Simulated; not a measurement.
Reactions of `B[AsH]CO`.

Isolated molecules relaxed with PBE0-D4/def2-TZVP; ΔE leaves out vibrations. CBS: MP2 limit from def2 TZ/QZ plus the TZ coupled-cluster correction, frozen cores. This one scheme is used for every species. For As, Ge outer-core shells are correlated without core-valence functions, which leaves a few kJ/mol of doubt a bond. Scalar relativity is left out up to krypton. One conformer a species, not always the lowest. Close contacts that the SMILES don't draw, and that count in the energies: H···Al 2.02 Å in `B[NH][Al]([F])[SH]`.

Problem. Order these by ΔE at CCSD(T)/CBS, lowest first. (An estimate is asked.)
A. `B[AsH]CO` + `[SH][GeH3]` → `B[S][GeH3]` + `OC[AsH2]`
B. `B[AsH]CO` + `BC` → `CBCO` + `B[AsH2]`
C. `B[AsH]CO` + H₂ → `OC[AsH2]` + BH₃
D. `B[AsH]CO` + `[NH2][Al]([F])[SH]` → `B[NH][Al]([F])[SH]` + `OC[AsH2]`

Solution. D (-0.99 eV), A (-0.72 eV), B (-0.41 eV), C (+0.15 eV).

Largest T1 diagnostic: 0.014, for `B[AsH2]`.

Wall times of runs on species here: PBE0-D4/def2-TZVP vibrational analysis (11 runs), 0.15 s to 2.2 min each. They ran on 2 to 4 threads of various Arm Neoverse and Intel Xeon processors (where recorded). Some shared hosts; development build.
